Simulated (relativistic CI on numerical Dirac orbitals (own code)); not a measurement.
## Sensitivity of the levels of Sg92+ to α and to the nuclear radius

Method of calculation: Dirac-Coulomb-Breit CI, separate exchange-only KLI orbitals for each configuration, derivatives by finite differences, unscaled Slater integrals, QED left out (own radial code, finite nucleus).

Configuration list (outside the closed core [Ne]): 3s2 3p2, 3s2 3p 3d, 3s 3p3, 3s2 3d2, 3p4, 3s 3p2 3d, 3p2 3d2, 3s 3p 3d2. Levels of other configurations are missing.

With x = (α/α₀)² − 1 an excitation energy changes as ω = ω₀ + qx; K = 2q/ω₀ is the relative enhancement. Terms are leading LS components, so labels can repeat. The field-shift factor is F = δν/δ⟨r²⟩ for the transition from the lowest level.

Lowest level 3s2 3p2 3P_0.

| Level | ω₀ (cm⁻¹) | q (cm⁻¹) | F (GHz/fm²) |
| --- | --- | --- | --- |
| 3s2 3p2 3P_1 | 17629205 | 2.901e+07 | -35600 |
| 3s2 3p2 1D_2 | 17731698 | 2.897e+07 | -35700 |
| 3s 3p3 3P°_2 | 20269217 | 2.984e+07 | -184000 |
| 3s2 3p 3d 3F°_2 | 20470771 | 2.929e+07 | -46600 |
| 3s2 3p 3d 3D°_1 | 20505140 | 2.965e+07 | -133000 |
| 3s2 3p 3d 3D°_1 | 21227613 | 2.969e+07 | -98900 |
| 3s 3p2 3d 3D_1 | 23172892 | 3.019e+07 | -196000 |
| 3s 3p2 3d 3D_2 | 23277123 | 3.021e+07 | -196000 |
| 3s2 3p 3d 3P°_2 | 24140900 | 3.293e+07 | -35400 |
| 3s2 3p 3d 3F°_3 | 24177286 | 3.294e+07 | -34400 |
| 3s 3p2 3d 3D_3 | 26791753 | 3.384e+07 | -195000 |
| 3s 3p2 3d 3D_2 | 26988767 | 3.392e+07 | -196000 |
| 3s2 3p2 3P_2 | 35488899 | 5.813e+07 | -73100 |

At this charge energies of transitions that change n are usually good to better than 1 %, and those within a shell (Δn = 0) to a few per cent.

(1) Which transition from the lowest level has the largest |K|?

Answers

(1) 3s2 3p2 3P_1 at 17629205 cm⁻¹, K = 3.29.
